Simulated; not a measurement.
Excited configurations of Db II: one electron is placed in a higher orbital outside [Rn] 5f14 6d2 7s1. The ground configuration is [Rn] 5f14 6d2 7s2. Method: Dirac Kohn-Sham, PBEsol, spin-unpolarised, spherical densities, finite nucleus; open shells fill j = l - 1/2 first; Fermi nuclear charge, rms radius 5.96 fm (estimated from 0.836 A^(1/3) + 0.57 fm); computed with a radial shooting solver on a logarithmic mesh with Libxc functionals. Excitation = E - E(ground); binding = E(ion) - E, where the ion is the core of charge +2; n* = 2/sqrt(2 binding) in atomic units, and the quantum defect is n - n*.

outer orbital,excitation (eV),binding (eV),n*,quantum defect,eigenvalue (eV)
6f5/2,13.208,3.614,3.880,2.120,-2.495
7p1/2,5.137,11.684,2.158,4.842,-8.721
7d3/2,11.653,5.169,3.245,3.755,-3.810
7f5/2,14.338,2.484,4.681,2.319,-1.840

The Delta-SCF ionisation energy is 16.822 eV (NIST Atomic Spectra Database: 14 eV, theoretical). Self-interaction in the functional shifts the binding energies and quantum defects, so they are the method's values and not measured ones. Spin polarisation and multiplet splitting are left out, so open shells lie too high by an amount that depends on their filling.

Beside tabulated values, note that spin-unpolarised runs miss the spin-polarisation part of the exchange energy of open shells.

Run times: 6 timed runs behind this took 0.2 to 0.23 s of wall time each (median 0.21 s), on one thread (processor not recorded).
